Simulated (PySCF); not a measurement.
Order these species by their calculated properties.

Species are written as SMILES; each is one conformer at its optimised geometry, gas phase, non-relativistic unless stated; the electronic structure was computed with PySCF and density fitting.

The conformers computed, where there is a choice (atom-mapped SMILES and torsion angles):
- `[CH3:1][C:2]1=[CH:3][P@:4]1(=[S:5])[CH:6]1[CH2:7][CH2:8][CH2:9]1`: C3–P4–C6–C7 -149°
- `[H]/[N:4]=[C:3](\[C:2]#[N:1])[c:5]1[n:6][cH:7][o:8][n:9]1`: C2–C3–C5–N6 180°
- `[CH3:1][CH2:2][P@@:3](=[O:4])([OH:5])[CH:6]1[CH2:7][CH2:8]1`: C1–C2–P3–O4 60°, C2–P3–C6–C7 -147°, H–O5–P3–C2 -123°
- `[CH2:1]=[CH:2][P@@:3]([CH3:4])(=[O:5])[CH2:6][O:7][CH3:8]`: C1–C2–P3–C4 -125°, C2–P3–C6–O7 55°, P3–C6–O7–C8 179°
- `[CH2:1]=[C:2]1[SiH2:3][C@@H:4]1[NH:5][C:6]([CH3:7])=[O:8]`: Si3–C4–N5–C6 128°, C4–N5–C6–C7 180°
- `[O:1]=[S:2](=[O:3])([O-:4])[c:5]1[cH:6][cH:7][s:8][cH:9]1`: O1–S2–C5–C6 180°

The conformers of `OCP1CCOCC1`, `C[C@H]1CC[C@H](C)CC1`, `C=CC1=CC[P@@](C)(=S)C1` and `CC(C)C1CCCC1` aren't listed.

(1) Rank by HOMO–LUMO gap, highest first (PBE0/pcSseg-1 at GFN2-xTB geometries).
A. `[H]/N=C(\C#N)c1ncon1`
B. `CC(C)C1CCCC1`
C. `[P@@](C=C)(C)(=O)COC`
D. `OCP1CCOCC1`
E. `C=CC1=CC[P@@](C)(=S)C1`
F. `CC[P@@](=O)(O)C1CC1`
G. `C[C@H]1CC[C@H](C)CC1`
H. `CC1=C[P@]1(=S)C1CCC1`

(2) Give the two extremes of that set in kcal/mol.

(3) Rank by dipole moment, lowest first (PBE0/pcSseg-1 at GFN2-xTB geometries).
A. `C=C[P@@](C)(=O)COC`
B. `CC1=C[P@]1(=S)C1CCC1`
C. `CC[P@@](=O)(O)C1CC1`
D. `O=C(N[C@@H]1C(=C)[SiH2]1)C`
E. `[H]/N=C(\C#N)C1=NOC=N1`

(4) By how much do the two ends of that ranking differ?

(5) Rank by HOMO energy, highest first (PBE0/pcSseg-1 at GFN2-xTB geometries).
A. `[H]/N=C(\C#N)c1ncon1`
B. `C1CP(CO)CCO1`
C. `CC(C)C1CCCC1`
D. `[C@H]1(C)CC[C@@H](CC1)C`
E. `C=C[P@@](C)(=O)COC`
F. `C=CC1=CC[P@@](C)(=S)C1`
G. `CC1=C[P@]1(=S)C1CCC1`

(6) By how much do the two ends of that ranking differ?

(7) Rank by smallest rotational constant, lowest first (GFN2-xTB).
A. `O=S(=O)([O-])c1ccsc1`
B. `C1CC([P@@]2(C(=C2)C)=S)C1`
C. `C=C[P@@](C)(=O)COC`
D. `CC[P@@](=O)(O)C1CC1`

(8) Give the two extremes of that set in cm⁻¹.

Results:

(1) B (9.97 eV), G (9.77 eV), F (8.69 eV), D (7.38 eV), C (7.05 eV), A (6.20 eV), H (5.66 eV), E (5.21 eV).

(2) `C=CC1=CC[P@@](C)(=S)C1`: 120 kcal/mol; `CC(C)C1CCCC1`: 230 kcal/mol.

(3) C (2.75 D), E (2.96 D), A (3.73 D), D (3.89 D), B (5.00 D).

(4) By 2.25 D, between `CC1=C[P@]1(=S)C1CCC1` and `CC[P@@](=O)(O)C1CC1`.

(5) G (-6.23 eV), F (-6.42 eV), B (-6.82 eV), E (-7.55 eV), D (-8.15 eV), C (-8.56 eV), A (-9.07 eV).

(6) By 2.84 eV, between `CC1=C[P@]1(=S)C1CCC1` and `[H]/N=C(\C#N)c1ncon1`.

(7) A (0.713 GHz), B (0.766 GHz), C (0.982 GHz), D (1.176 GHz).

(8) `O=S(=O)([O-])c1ccsc1`: 0.0238 cm⁻¹; `CC[P@@](=O)(O)C1CC1`: 0.0392 cm⁻¹.

Cost: 10 timed runs behind this (PBE0/pcSseg-1 NMR shielding; inputs of 11 to 24 atoms) took 25 to 94 s of wall time each (median 55 s), on one thread of various AMD EPYC, Arm Neoverse and Intel Xeon processors (where recorded). Some hosts were shared, so the times are rough.
